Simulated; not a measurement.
Born–Oppenheimer molecular dynamics of CH$_{8}$BF$_{2}$NO (14 atoms, charge 0, multiplicity 1). It starts from a rough guess of a transition structure, not a stationary point.

All numbers below come from UKS B3LYP/STO-3G.

```json
{"ensemble": "NVE (velocity Verlet)", "time step": "0.5 fs", "steps asked": "109", "starting velocities drawn for": "100 K", "seed": "311100"}
```

Frames 1 fs apart, positions in Å, forces in eV/Å.

Velocities at 25.0 fs (Å/ps):

```
B -2.32 -10.61 3.78
C -3.85 -7.54 1.93
F 0.80 5.94 1.35
F -5.25 -2.60 1.32
H 15.51 -6.33 13.74
O 3.55 0.97 3.90
H 88.60 24.01 53.19
N 5.77 7.34 -22.38
H -0.01 0.80 3.24
H -10.08 -20.37 -1.42
H -21.75 16.39 9.12
H -10.10 32.25 34.59
H -48.84 7.72 11.64
H 4.89 -31.09 11.06
```

```xyz
14
Properties=species:S:1:pos:R:3:forces:R:3 time_fs=25.0 energy_less_start_eV=-1.514 T=1059
B -0.416 -1.124 0.504 0.60 1.20 -1.53
C -0.282 0.212 1.425 0.73 0.83 -0.38
F 0.718 -1.668 -0.090 0.55 -0.12 0.76
F -1.325 -1.967 0.902 -1.94 -2.63 1.18
H -0.167 0.321 -1.204 -2.36 -2.20 1.13
O -1.061 -0.501 -0.909 1.70 2.36 -1.37
H 1.315 1.008 -0.340 1.29 0.10 2.62
N 0.941 0.999 -1.261 -0.91 -1.31 -3.09
H -0.834 1.036 0.908 0.59 -0.21 0.56
H -0.661 0.179 2.461 0.20 -0.30 -0.24
H 0.808 0.434 1.445 -0.44 0.67 0.48
H -0.784 -1.228 -1.573 -0.24 -0.21 -0.07
H 1.570 0.517 -1.940 0.40 -0.11 0.26
H 0.772 1.929 -1.623 -0.16 1.93 -0.32
14
Properties=species:S:1:pos:R:3:forces:R:3 time_fs=26.0 energy_less_start_eV=-1.372 T=976
B -0.418 -1.134 0.507 0.71 1.60 -1.50
C -0.286 0.205 1.427 0.27 0.83 -0.37
F 0.719 -1.662 -0.089 0.56 -0.27 0.73
F -1.330 -1.970 0.904 -1.97 -2.71 1.16
H -0.163 0.305 -1.185 -2.31 -1.91 1.08
O -1.057 -0.499 -0.906 1.18 3.85 0.18
H 1.407 1.033 -0.281 -0.95 -0.07 -2.30
N 0.946 1.006 -1.284 -0.19 -2.09 4.75
H -0.831 1.036 0.914 0.46 -0.30 0.57
H -0.671 0.157 2.459 0.17 -0.23 -0.17
H 0.785 0.453 1.456 0.09 0.59 0.49
H -0.795 -1.199 -1.540 0.31 -1.88 -1.62
H 1.525 0.522 -1.930 2.17 -1.39 -1.78
H 0.775 1.910 -1.615 -0.54 3.97 -1.23
14
Properties=species:S:1:pos:R:3:forces:R:3 time_fs=27.0 energy_less_start_eV=-1.111 T=815
B -0.419 -1.143 0.508 0.79 1.79 -1.23
C -0.289 0.199 1.428 0.05 0.69 -0.28
F 0.720 -1.657 -0.087 0.54 -0.40 0.68
F -1.337 -1.974 0.906 -1.85 -2.63 1.05
H -0.181 0.270 -1.155 -1.84 -1.28 0.81
O -1.052 -0.495 -0.902 0.65 4.24 1.02
H 1.490 1.056 -0.242 -2.10 -0.22 -4.37
N 0.952 1.011 -1.303 -0.21 -1.14 7.90
H -0.824 1.033 0.926 0.18 -0.21 0.44
H -0.678 0.133 2.455 0.10 -0.18 -0.07
H 0.762 0.478 1.472 0.53 0.47 0.48
H -0.803 -1.187 -1.523 0.56 -2.66 -2.40
H 1.500 0.515 -1.936 2.99 -1.95 -2.83
H 0.774 1.927 -1.618 -0.38 3.49 -1.21
14
Properties=species:S:1:pos:R:3:forces:R:3 time_fs=28.0 energy_less_start_eV=-1.299 T=930
B -0.420 -1.150 0.509 0.78 1.76 -0.78
C -0.293 0.193 1.429 0.20 0.49 -0.10
F 0.721 -1.651 -0.085 0.49 -0.52 0.61
F -1.345 -1.980 0.909 -1.58 -2.40 0.85
H -0.216 0.224 -1.118 -0.80 -0.23 0.27
O -1.047 -0.488 -0.898 0.04 2.46 0.51
H 1.554 1.078 -0.244 -2.51 -0.29 -4.89
N 0.957 1.016 -1.318 0.32 0.20 6.95
H -0.815 1.028 0.941 -0.19 0.03 0.23
H -0.685 0.107 2.450 0.01 -0.13 0.04
H 0.745 0.508 1.493 0.68 0.26 0.43
H -0.806 -1.199 -1.528 0.25 -1.71 -1.67
H 1.503 0.490 -1.968 2.08 -0.92 -1.90
H 0.769 1.977 -1.632 0.22 1.00 -0.56
14
Properties=species:S:1:pos:R:3:forces:R:3 time_fs=29.0 energy_less_start_eV=-1.479 T=1043
B -0.420 -1.155 0.509 0.65 1.56 -0.29
C -0.296 0.187 1.431 0.66 0.37 0.16
F 0.723 -1.646 -0.082 0.45 -0.63 0.54
F -1.353 -1.988 0.912 -1.20 -2.05 0.61
H -0.258 0.175 -1.079 1.06 1.39 -0.49
O -1.042 -0.480 -0.893 -1.28 -0.85 -0.49
H 1.594 1.097 -0.293 -2.43 -0.30 -4.51
N 0.962 1.021 -1.327 1.16 0.76 4.30
H -0.808 1.023 0.959 -0.56 0.31 0.00
H -0.691 0.081 2.446 -0.07 -0.09 0.12
H 0.734 0.540 1.518 0.51 -0.04 0.35
H -0.806 -1.228 -1.548 -0.24 0.13 -0.20
H 1.526 0.457 -2.017 0.51 0.78 -0.11
H 0.767 2.036 -1.651 0.79 -1.35 0.03
14
Properties=species:S:1:pos:R:3:forces:R:3 time_fs=30.0 energy_less_start_eV=-1.389 T=989
B -0.419 -1.159 0.509 0.39 1.28 0.10
C -0.298 0.182 1.432 1.17 0.45 0.44
F 0.725 -1.641 -0.079 0.43 -0.72 0.47
F -1.362 -1.996 0.916 -0.75 -1.63 0.37
H -0.289 0.140 -1.044 3.28 3.17 -1.23
O -1.038 -0.473 -0.889 -3.20 -4.06 -1.10
H 1.611 1.113 -0.384 -1.75 -0.23 -3.11
N 0.969 1.026 -1.334 1.39 0.80 1.28
H -0.807 1.021 0.977 -0.82 0.46 -0.15
H -0.698 0.053 2.442 -0.12 -0.05 0.13
H 0.727 0.572 1.546 0.16 -0.39 0.21
H -0.809 -1.255 -1.570 -0.53 1.63 0.96
H 1.553 0.431 -2.068 -0.72 2.02 1.27
H 0.772 2.083 -1.671 1.06 -2.73 0.36
14
Properties=species:S:1:pos:R:3:forces:R:3 time_fs=31.0 energy_less_start_eV=-1.321 T=945
B -0.418 -1.162 0.509 0.04 1.00 0.30
C -0.300 0.177 1.434 1.43 0.75 0.72
F 0.727 -1.636 -0.076 0.45 -0.82 0.43
F -1.372 -2.005 0.919 -0.28 -1.21 0.15
H -0.291 0.135 -1.021 3.88 3.55 -1.51
O -1.035 -0.468 -0.886 -3.75 -5.09 -1.39
H 1.612 1.127 -0.504 0.13 -0.01 -0.08
N 0.976 1.032 -1.340 0.30 0.53 -2.46
H -0.813 1.024 0.993 -0.86 0.36 -0.16
H -0.706 0.025 2.440 -0.13 0.01 0.08
H 0.722 0.599 1.576 -0.19 -0.70 0.05
H -0.816 -1.268 -1.584 -0.56 2.31 1.46
H 1.575 0.424 -2.107 -1.45 2.54 1.96
H 0.787 2.105 -1.687 1.00 -3.22 0.46
14
Properties=species:S:1:pos:R:3:forces:R:3 time_fs=32.0 energy_less_start_eV=-1.327 T=949
B -0.417 -1.164 0.509 -0.34 0.77 0.31
C -0.301 0.172 1.436 1.31 1.15 0.94
F 0.730 -1.632 -0.073 0.50 -0.92 0.42
F -1.381 -2.015 0.923 0.18 -0.80 -0.03
H -0.257 0.162 -1.012 2.08 1.99 -1.26
O -1.035 -0.466 -0.883 -2.09 -3.39 -1.44
H 1.615 1.141 -0.624 3.41 0.45 4.25
N 0.983 1.038 -1.347 -2.32 -0.16 -6.62
H -0.827 1.030 1.008 -0.69 0.04 -0.06
H -0.716 -0.004 2.439 -0.09 0.08 -0.01
H 0.716 0.621 1.606 -0.39 -0.90 -0.10
H -0.829 -1.258 -1.584 -0.41 2.15 1.30
H 1.582 0.441 -2.128 -1.78 2.42 1.98
H 0.811 2.096 -1.699 0.63 -2.87 0.32
14
Properties=species:S:1:pos:R:3:forces:R:3 time_fs=33.0 energy_less_start_eV=-1.467 T=1041
B -0.417 -1.166 0.509 -0.71 0.61 0.17
C -0.300 0.169 1.439 0.84 1.48 1.11
F 0.732 -1.628 -0.069 0.56 -1.00 0.43
F -1.391 -2.025 0.927 0.60 -0.43 -0.19
H -0.203 0.208 -1.015 -0.17 0.09 -0.84
O -1.036 -0.466 -0.881 -0.11 -0.62 -0.90
H 1.650 1.159 -0.704 5.06 0.68 6.05
N 0.989 1.044 -1.359 -3.56 -1.05 -7.23
H -0.848 1.036 1.022 -0.40 -0.38 0.09
H -0.726 -0.031 2.437 -0.03 0.16 -0.10
H 0.705 0.633 1.636 -0.39 -0.95 -0.21
H -0.846 -1.229 -1.572 -0.14 1.19 0.50
H 1.573 0.480 -2.130 -1.60 1.68 1.26
H 0.841 2.060 -1.708 0.03 -1.46 -0.15
14
Properties=species:S:1:pos:R:3:forces:R:3 time_fs=34.0 energy_less_start_eV=-1.739 T=1206
B -0.417 -1.167 0.509 -1.02 0.50 -0.04
C -0.299 0.167 1.443 0.15 1.58 1.22
F 0.735 -1.625 -0.066 0.59 -1.07 0.45
F -1.400 -2.035 0.930 0.98 -0.08 -0.33
H -0.150 0.255 -1.026 -1.64 -1.16 -0.44
O -1.037 -0.466 -0.879 0.98 2.07 0.32
H 1.730 1.183 -0.730 2.17 0.16 3.37
N 0.992 1.049 -1.376 -0.86 -1.60 -2.21
H -0.873 1.038 1.037 -0.07 -0.71 0.20
H -0.737 -0.057 2.435 0.04 0.22 -0.16
H 0.692 0.637 1.664 -0.18 -0.84 -0.27
H -0.864 -1.189 -1.555 0.22 -0.41 -0.85
H 1.548 0.535 -2.121 -0.68 0.24 -0.34
H 0.871 2.011 -1.718 -0.67 1.10 -0.92
14
Properties=species:S:1:pos:R:3:forces:R:3 time_fs=35.0 energy_less_start_eV=-1.416 T=1004
B -0.418 -1.167 0.510 -1.22 0.38 -0.21
C -0.298 0.166 1.448 -0.64 1.36 1.23
F 0.739 -1.622 -0.062 0.55 -1.10 0.48
F -1.409 -2.045 0.934 1.31 0.24 -0.46
H -0.113 0.292 -1.041 -2.37 -1.79 -0.11
O -1.038 -0.465 -0.878 1.37 4.04 1.58
H 1.831 1.209 -0.723 -1.50 -0.50 0.29
N 0.995 1.054 -1.394 1.83 -1.58 3.65
H -0.898 1.034 1.054 0.21 -0.85 0.23
H -0.747 -0.081 2.431 0.10 0.26 -0.15
H 0.676 0.633 1.689 0.18 -0.61 -0.28
H -0.880 -1.152 -1.547 0.50 -1.89 -2.17
H 1.518 0.592 -2.115 0.89 -1.66 -2.55
H 0.895 1.972 -1.738 -1.20 3.69 -1.54
14
Properties=species:S:1:pos:R:3:forces:R:3 time_fs=36.0 energy_less_start_eV=-0.957 T=717
B -0.419 -1.167 0.510 -1.26 0.22 -0.26
C -0.297 0.166 1.454 -1.32 0.86 1.17
F 0.742 -1.620 -0.057 0.44 -1.09 0.53
F -1.417 -2.056 0.937 1.59 0.54 -0.60
H -0.098 0.311 -1.057 -2.60 -2.03 0.14
O -1.037 -0.461 -0.875 1.57 4.40 1.65
H 1.919 1.230 -0.713 -3.50 -0.84 -1.38
N 0.999 1.057 -1.410 2.85 -0.36 6.42
H -0.921 1.021 1.074 0.37 -0.75 0.17
H -0.756 -0.102 2.425 0.13 0.27 -0.06
H 0.663 0.623 1.711 0.58 -0.31 -0.25
H -0.891 -1.133 -1.559 0.48 -2.09 -2.29
H 1.496 0.634 -2.133 2.00 -2.86 -3.93
H 0.908 1.968 -1.772 -1.32 4.05 -1.31
```

Of the whole run (54 fs, mean temperature of the second half 932 K): The conserved energy stayed within 2.3 meV per atom of its start (net change 0.28 meV per atom), so there is no drift, though single steps change it by up to 22 meV in the whole system, a sign of fast motions only just resolved. The system heated up, since it started high on the potential surface and ran downhill. A run of 0.054 ps of so small a system gives no equilibrium averages. The orbitals stay closed-shell, which can raise the energy where a bond breaks towards radicals; this wasn't checked here. Limits of this set-up: minimal basis.

Time of the run: 18 min on 1 thread of AMD EPYC (Zen 3), on a shared host, peak memory 0.16 GiB.
